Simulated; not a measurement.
The actinium ion Ac5+, configuration [Hg] 6p4. All-electron calculation, Dirac Kohn-Sham, PBE, spin-unpolarised, spherical densities, finite nucleus; open shells fill j = l - 1/2 first; Fermi nuclear charge, rms radius 5.6697 fm. Program: a radial shooting solver on a logarithmic mesh with Libxc functionals.

Spin-orbit splittings of the eigenvalues, e(l+1/2) - e(l-1/2), with zeta = 2 splitting/(2l+1) and mean radii in bohr:

\begin{tabular}{lrrrrr}
shell & occ. & splitting (eV) & zeta (eV) & <r> j=l-1/2 & <r> j=l+1/2 \\ \hline
2p & 6 & 3250 & 2166 & 0.04833 & 0.05815 \\
3p & 6 & 742.0 & 494.6 & 0.1455 & 0.1632 \\
3d & 10 & 153.1 & 61.24 & 0.1410 & 0.1463 \\
4p & 6 & 190.1 & 126.7 & 0.3365 & 0.3723 \\
4d & 10 & 35.25 & 14.10 & 0.3709 & 0.3819 \\
4f & 14 & 8.881 & 2.537 & 0.3760 & 0.3815 \\
5p & 6 & 42.73 & 28.49 & 0.7473 & 0.8267 \\
5d & 10 & 6.235 & 2.494 & 0.9400 & 0.9685 \\
6p & 4 & 8.013 & 5.342 & 1.705 & 1.878 \\
\end{tabular}

Timing: the calculation behind this needed 0.21 s of wall time on one thread (processor not recorded).
